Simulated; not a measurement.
Reactions of CH3BrFIn (`[CH3][In]([F])[Br]`).

Calculated with an electronic-structure code (gas phase, PBE0-D4/def2-TZVP geometries, no zero-point term in ΔE). CCSD(T)/CBS is the MP2 limit (def2-TZVPP, def2-QZVPP) plus CCSD(T) − MP2 in def2-TZVPP, frozen cores. This one scheme is used for every species, atoms too. For atomizations the MP2-based limit and the directly extrapolated one differ by several kJ/mol either way, and by 10 to 25 for some Ge, Se and Sn compounds, so smaller differences from it don't rank the levels. Functionals use def2-TZVPP. Open shells (•) are unrestricted, without spin–orbit coupling. Spin–orbit coupling would lower the free atoms: a little for C, F; clearly for Br; strongly for In. def2 core potentials past Kr. Bonds to Br, In, Se are less sure, by a few kJ/mol each and by 10 to 20 or more in all where they break to atoms, as the def2 sets lack core-valence functions. Scalar relativity is left out up to krypton. One conformer a species, not always the lowest.

```tsv
reaction	B97M-V (kcal/mol)	ωB97M-V (kcal/mol)	MP2/CBS(def2) (kcal/mol)	CCSD(T)/CBS(def2) (kcal/mol)
`[CH3][In]([F])[Br]` + HBr → `[F][In]([Br])[Br]` + CH₄	-32.6	-30.6	-31.0	-30.8
`[CH3][In]([F])[Br]` → Br• + C• + F• + 3 H• + In•	534.9	534.2	551.3	540.4
`[CH3][In]([F])[Br]` + H₂S → `[F][In]([SH])[Br]` + CH₄	-24.5	-22.1	-22.6	-22.2
`[CH3][In]([F])[Br]` + `CNC` → `C[N](C)[In]([CH3])[Br]` + H–F	16.4	13.8	7.9	9.9
`[CH3][In]([F])[Br]` + H₂Se → `[CH3][In]([F])[SeH]` + HBr	6.5	5.8	4.8	5.2
`[CH3][In]([F])[Br]` + NH₃ → `[NH2][In]([F])[Br]` + CH₄	-4.1	-3.1	-3.6	-3.7
`[CH3][In]([F])[Br]` + H–F → `[F][In]([F])[Br]` + CH₄	-15.5	-11.4	-8.6	-10.0
`[CH3][In]([F])[Br]` + NH₃ → `[CH3][In]([NH2])[Br]` + H–F	16.6	13.3	10.0	11.3
```

Largest T1 diagnostic: 0.015, for In•.

Wall-clock times of runs on species here (2 to 15 atoms): PBE0-D4/def2-TZVPP single point (15 runs), 0.15 to 3.3 s each on 2 to 4 threads, plus one NVIDIA H100 GPU for one of the runs; PBE0-D4/def2-TZVP vibrational analysis (14 runs), 1.2 s to 2 min each on 2 to 4 threads. They ran on various AMD EPYC, Arm Neoverse and Intel Xeon processors (where recorded). Some hosts and some GPUs were shared, so the times are rough. The program was a development build.
